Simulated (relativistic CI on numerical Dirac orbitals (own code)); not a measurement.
Computed by Dirac-Coulomb-Breit CI, orbitals from a KLI potential per configuration, model QED (radiative potential, 1s self-energy scaled to tabulated hydrogen-like ionisation energies), unscaled Slater integrals (own radial code, finite nucleus).

The strongest absorption lines from the ground level of an ion, among the configurations computed and to levels below about 347 eV (vacuum wavelength in Å, gf): 55.660 (1.2), 56.002 (1.1), 79.533 (3.7), 79.704 (6.1), 79.776 (8.4), 101.32 (0.66), 106.61 (2.2), 111.45 (4.6).

Problem. Which ion is it?
A. Ac XXVI
B. Ac XXIV
C. Ac XXII
D. At XX

Solution. B. Ac XXIV has 66 electrons and the ground level 4f14 5s2 5p4 3P_2; the strongest line goes to 4f14 5s2 5p3 5d 3D°_3. The pattern of lines fixes the number of electrons, and along that sequence the line energies rise steadily with the charge (about as its square where n changes within one kind of shell, about linearly where n is kept but much faster in heavy ions where fine structure, which grows about as Z⁴, sets the gap, and irregularly where shells cross), which fixes Z. Configurations outside the model, such as inner-shell arrays, can give stronger lines. At this charge energies of transitions that change n are usually good to better than 1 %, and those within a shell (Δn = 0) to a few per cent.

LS names give the leading component of a level, which can be under half, so a name can repeat, a term be missing and a line seem to break the LS rules.

The run behind this took 1.3 s on one thread of Intel Xeon Platinum 8375C (Ice Lake). The host was shared with other jobs, which can slow a run.
